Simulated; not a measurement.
Input (CCSD(T)/STO-3G):

Input:
```yaml
crystal:
  periodic: [false, false, false]
  atoms:
    - {symbol: In, position_ang: [0.00000000, 0.00000000, 0.00000000]}
    - {symbol: I, position_ang: [-0.00000000, -0.00000000, -2.56752908]}
    - {symbol: I, position_ang: [0.00000000, 0.00000000, 2.56752908]}
basis:
  gaussian:
    orbitals: STO-3G
total_charge: 1
magnetization: {spin_polarized: false}
correlation: {method: ccsd_t, electrons: outside_noble_gas}
```

Output:

```
Functional definition: HF
integrals: 0.07 GiB planned
929 factors; integrals over basis functions are off by at most 2.1e-5 eV
mean field: 0.97 GiB planned
mean field evaluation 1: about -527469.9381 eV, gradient 1.8e1 eV
mean field evaluation 2: about -527469.9443 eV, gradient 1.8e1 eV
mean field evaluation 4: about -527472.3108 eV, gradient 6.6e-1 eV
mean field evaluation 8: about -527472.3133 eV, gradient 9.0e-7 eV
mean field -527472.31331829 eV, -19384.2499808720 hartree, gradient 1.5e-6 eV, S^2 0.000000; 0 other end points of the search recorded, 0 dependent functions left out
69 core orbitals not correlated, not the lowest: weight in the atoms' cores, before any rotation towards them, 0.577 or more for the frozen orbitals, at most 0.390 for the correlated occupied ones
reference -527472.31331829 eV, -19384.2499808720 hartree; 8, 8 occupied and 4, 4 virtual orbitals, 929 factors
second order -0.83802346 eV of doubles, -0.00000000 eV of singles
coupled cluster: 0.05 GiB planned
cycle   1  -0.92559783 eV  change   -8.8e-2 eV  update   7.5e-2
cycle   2  -1.01906976 eV  change   -9.3e-2 eV  update   2.5e-2
cycle   3  -1.04108154 eV  change   -2.2e-2 eV  update   1.2e-2
cycle   4  -1.04079463 eV  change    2.9e-4 eV  update   2.3e-3
cycle   5  -1.04075325 eV  change    4.1e-5 eV  update   5.2e-4
cycle   6  -1.04089477 eV  change   -1.4e-4 eV  update   1.9e-4
cycle   7  -1.04082667 eV  change    6.8e-5 eV  update   4.4e-5
cycle   8  -1.04083107 eV  change   -4.4e-6 eV  update   9.8e-6
perturbative correction -0.07093677 eV, -0.0026068784 hartree
Total energy: -527473.42508614 eV, -19384.2908375868 hartree
```
